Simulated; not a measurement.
All-electron atom: Bk IV in [Rn] 5f7 7p1 (not the ground configuration).

Method: Dirac Kohn-Sham, LDA (Slater exchange, Perdew-Wang correlation), spin-unpolarised, spherical densities, finite nucleus; open shells are shared between the two j in proportion to 2j + 1; Fermi nuclear charge, rms radius 5.82 fm (estimated from 0.836 A^(1/3) + 0.57 fm); computed with a radial shooting solver on a logarithmic mesh with Libxc functionals.

Energy parts (eV):
total: -875692.86
kinetic: 1103762.10
electron-nucleus: -2286347.34
Hartree: 320808.36
exchange-correlation: -13915.99

Orbitals (lengths in bohr, moments of r in powers of bohr; r(max) is where P^2 peaks):
orbital      occ.  eigenvalue (eV)    r(max)   <1/r>
1s1/2           2        -131642.2  0.007368   134.9
2s1/2           2        -25126.56   0.04475   34.55
2p1/2           2        -24314.54   0.03138   34.59
2p3/2           4        -19323.78   0.04099   24.23
3s1/2           2        -6477.549    0.1267   12.49
3p1/2           2        -6098.431    0.1167   12.42
3p3/2           4        -4932.743    0.1357   9.673
3d3/2           4        -4328.337    0.1038   9.580
3d5/2           6        -4099.076    0.1088   9.057
4s1/2           2        -1727.417    0.2811   5.366
4p1/2           2        -1552.218    0.2762   5.263
4p3/2           4        -1239.940    0.3125   4.316
4d3/2           4        -960.4227    0.2993   4.143
4d5/2           6        -904.0751    0.3095   3.959
4f5/2           6        -535.5713    0.2596   3.713
4f7/2           8        -520.2329    0.2640   3.644
5s1/2           2        -421.7079    0.5751   2.427
5p1/2           2        -350.4347    0.5880   2.317
5p3/2           4        -271.1414    0.6612   1.958
5d3/2           4        -166.0870    0.7040   1.741
5d5/2           6        -154.2053    0.7273   1.669
5f5/2           3         -40.4230    0.8753   1.190
5f7/2           4         -38.7371    0.8920   1.161
6s1/2           2         -89.1896     1.201   1.036
6p1/2           2         -67.3024     1.295  0.9314
6p3/2           4         -53.3790     1.485  0.7852
7p1/2    0.333333         -21.2632     3.105  0.3795
7p3/2    0.666667         -18.7520     3.517  0.3378

The highest occupied level is 7p3/2 at -18.752 eV. The density falls to 0.001 e/bohr^3 at r = 4.44 bohr. Summed over all electrons, <r^2> = 60.66 bohr^2, which gives a Langevin (diamagnetic) susceptibility term of -48 x 10^-6 cm^3/mol. The electron density at the nucleus is 9.411e+06 e/bohr^3.

Time and hardware: the calculation behind this took 0.22 s of wall time on one thread (processor not recorded).
